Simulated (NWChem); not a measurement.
```csv
,SMILES,formula,geometry optimised at
A,[SiH3][Si]OC,"CH6OSi2, singlet",B3LYP/6-31G* (spherical d)
B,O=C([SiH3])[SiH3],CH6OSi2,B3LYP/6-31G* (spherical d)
C,C(C)=C=C,C4H6,PBE0/def2-SVP
D,[SiH2]1[SiH2]CO1,CH6OSi2,B3LYP/6-31G* (spherical d)
```

### Question
Rank by dipole moment, lowest first, as NWChem gives it at B3LYP/def2-SVP. Flexible species stand in one conformer each, which need not be the lowest.

### Answer
C (0.44 D), D (1.49 D), B (1.76 D), A (2.16 D)
